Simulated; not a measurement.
Someone proposes this structure and relaxes it. Al3Si2, start arrangement: trigonal bipyramid, atoms in the order Si-Al-Al-Al-Si.

```xyz
5

Si     1.4007     0.0000     0.0000
Al    -0.7004     1.2131     0.0000
Al    -0.7004    -1.2131     0.0000
Al     0.0000     0.0000     1.9894
Si     0.0000     0.0000    -1.9894
```
Charge 0, spin multiplicity 2.

What does the optimisation end at, by B3LYP (VWN5)-D3(BJ)/def2-TZVP, unrestricted as run?

After 16 energy evaluations the energy has fallen by 1.22 eV and the atoms rearrange to a network that is three-dimensional, 5 bonds (1 Al with 1 neighbour, 2 Al with 2 neighbours, 1 Si with 2 neighbours, 1 Si with 3 neighbours). Against the start: No longer counted as bonds: Si1–Al2 (2.43 → 3.13 Å), Si1–Al3 (2.43 → 3.13 Å), Al2–Al4 (2.43 → 3.29 Å), Al3–Al4 (2.43 → 3.29 Å). The end point (Cs): saddle of order 2, 162i, 114i cm⁻¹. The lowest imaginary mode moves mainly Al2, Al3, Si1. The symmetry of the start probably held the run here.
Followed downhill from there, the structure relaxes by a further 0.58 eV and now the atoms rearrange to a network that is three-dimensional, 5 bonds (1 Al with 1 neighbour, 2 Al with 2 neighbours, 1 Si with 2 neighbours, 1 Si with 3 neighbours). No longer counted as bonds: Al2–Al3 (2.64 → 3.23 Å). Newly counted as bonds: Al3–Al4 (3.29 → 2.67 Å). The end point (C1): minimum.

Final geometry:
```xyz
5

Si     1.7633     0.1197    -0.0258
Al    -1.8421     1.6154    -1.4537
Al    -1.1062    -0.6264     0.7448
Al     1.1398    -1.0730     2.1259
Si     0.0452    -0.0298    -1.3911
```

Another start of this set ends 0.331 eV lower at this level (planar, 6 bonds (1 Al with 1 neighbour, 2 Al with 2 neighbours, 1 Si with 3 neighbours, 1 Si with 4 neighbours); Cs). At the end point <S²> = 0.76. The multiplicity was held at 2; other spin states were not compared, and one may lie lower. Bonds are judged by distance (1.2 times the sum of covalent radii, 1.32 for bridging hydrogen, 1.5 where pieces are held stiffly; atoms across a flat four-ring of two O, N, S or halogen bridges, and doubly bridged s-block atoms, are not joined).
